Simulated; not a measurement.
Q: The mean radii <r> (bohr) of the occupied orbitals of an atom or ion are listed with their occupations. Method: scalar-relativistic Kohn-Sham, BLYP, spin-unpolarised, spherical densities, finite nucleus; Fermi nuclear charge, rms radius of each element as measured or else 0.836 A^(1/3) + 0.57 fm; computed with a radial shooting solver on a logarithmic mesh with Libxc functionals.

| orbital | occ. | <r> |
|---|---|---|
| 1s | 2 | 0.01240 |
| 2s | 2 | 0.05199 |
| 2p | 6 | 0.04935 |
| 3s | 2 | 0.1343 |
| 3p | 6 | 0.1400 |
| 3d | 10 | 0.1278 |
| 4s | 2 | 0.2889 |
| 4p | 6 | 0.3140 |
| 4d | 10 | 0.3247 |
| 4f | 14 | 0.3156 |
| 5s | 2 | 0.5889 |
| 5p | 6 | 0.6658 |
| 5d | 10 | 0.7691 |
| 6s | 2 | 1.270 |
| 6p | 6 | 1.554 |
| 5f | 8 | 1.081 |

Name the element and its charge.

A: Z = 98, californium, charge +4: Cf4+ in [Rn] 5f8. The 1s radius gives Z: for a bare nucleus <r> = (2 gamma + 1)/(2Z) with gamma = sqrt(1 - (Z/c)^2), 0.01223 bohr for Z = 98, and screening makes it slightly larger (0.01240 here). The occupations add up to 94, and the charge is Z minus that.

Cost: the run behind this took 0.2 s on one thread (processor not recorded).
